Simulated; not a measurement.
Several settings on one geometry of Si2C2 (the lowest singlet isomer of a short search) (that of the charge 0 singlet, PBE-D4/def2-TZVP). The program on 4 threads of Arm Neoverse V2 on a shared host; times are rough.

Cartesian coordinates in Å:
```
Si -0.288 1.565 -0.590
Si 0.287 -1.565 0.591
C -0.541 -0.253 -0.408
C 0.542 0.253 0.407
```

Totals from different functionals, basis sets or treatments of relativity can't be compared as stabilities.

LC-ωPBE has ω = 0.4 bohr⁻¹.

The spins typed aren't always the lowest for that charge.

(1) Give the basis size and estimate the energy, ⟨S²⟩, dipole and time of these runs.

| run | method | charge | state | further keys |
| --- | --- | --- | --- | --- |
| 1 | ROKS LC-ωPBE/cc-pVDZ | 1 | doublet | point_charges: [{charge: 2.00, position_ang: [3.142, 0.174, 0.049]}]; forces asked |
| 2 | UKS r2SCAN/def2-TZVP | 0 | singlet | forces asked |
| 3 | ROKS B97/def2-SVP | 0 | triplet | scf: {omitted_lower_state_checks: [starts]}; forces asked |

## Answers

(1) 
```tsv
run	functions	energy (Eh)	⟨S²⟩	dipole (D)	wall time
1	64	-654.2045	–	–	2.3 s
2	136	-654.9772	0.00	0.00	3 s
3	64	-654.6033	–	0.61	5.5 s
```
